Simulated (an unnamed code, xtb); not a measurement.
Ranking isomers of C3H2AlF

3 gas-phase structures of C3H2AlF, found in a search over its isomers (lower ones may exist). Each was relaxed with GFN2-xTB:

A. a triplet given by its coordinates
B. a triplet given by its coordinates
C. `[F][Al]1[C]C=[CH]1`, a triplet

B (Å):

```yaml
atoms:
  - { symbol: C, position_ang: [-3.6710, -2.7313, -1.5707] }
  - { symbol: C, position_ang: [-2.7916, -1.7488, -1.3201] }
  - { symbol: C, position_ang: [-1.9647, -0.8479, -1.0935] }
  - { symbol: Al, position_ang: [-0.6736, 0.5823, -0.7433] }
  - { symbol: F, position_ang: [-0.9014, 2.2154, -0.5002] }
  - { symbol: H, position_ang: [-4.7129, -2.6187, -1.3252] }
  - { symbol: H, position_ang: [-3.3539, -3.6556, -2.0235] }
```

Close contacts (Å): C1–C2 1.34, C2–C3 1.24, C3–Al4 1.96, Al4–F5 1.67, C1–H6 1.08, C1–H7 1.08.

A (Å):

```xyz
7

C    -3.9318   -3.2750   -2.0186
C    -3.2954   -2.2791   -1.6221
C    -2.6616   -1.2337   -1.1902
Al   -1.5699    0.2548   -0.6825
F    -1.9486    1.2749    0.5554
H    -4.4538   -4.1194   -2.3565
H    -0.2700    0.6200   -1.3756
```

Close contacts (Å): C1–C2 1.25, C2–C3 1.30, C3–Al4 1.91, Al4–F5 1.65, C1–H6 1.05, Al4–H7 1.52.

Task: Estimate their order in r2SCAN-D4/def2-SVP energy at these geometries, lowest first.

Result: Calculated order at r2SCAN-D4/def2-SVP: B (0.0), A (11.1), C (14.4) kcal/mol.

Energies above the lowest of each column, in kcal/mol; the last columns are at PBE0-D3(BJ)/def2-SVP geometries:

```csv
structure,GFN2-xTB,HF/STO-3G,r2SCAN-D4/def2-SVP,PBE0-D3(BJ)/def2-SVP
B,0.0,16.7,0.0,0.0
A,3.5,0.0,11.1,13.0
C,16.3,10.9,14.4,14.9
```

PBE0-D3(BJ)/def2-SVP puts B lowest; HF/STO-3G picks A. Some further structures that were screened fall inside this span and aren't listed. Frequencies (PBE0-D3(BJ)/def2-SVP) were run for B alone. Open shells are spin-unrestricted, some with notable spin contamination.

Programs: unnamed code, xtb 6.7.1.

Wall times with 7 atoms in the input: unnamed code (12 runs), 1.1 s to 5 min each. They ran on one thread of AMD EPYC (Zen 3). The times give a sense of scale. The hosts were shared with other jobs. The unnamed code was a development build.
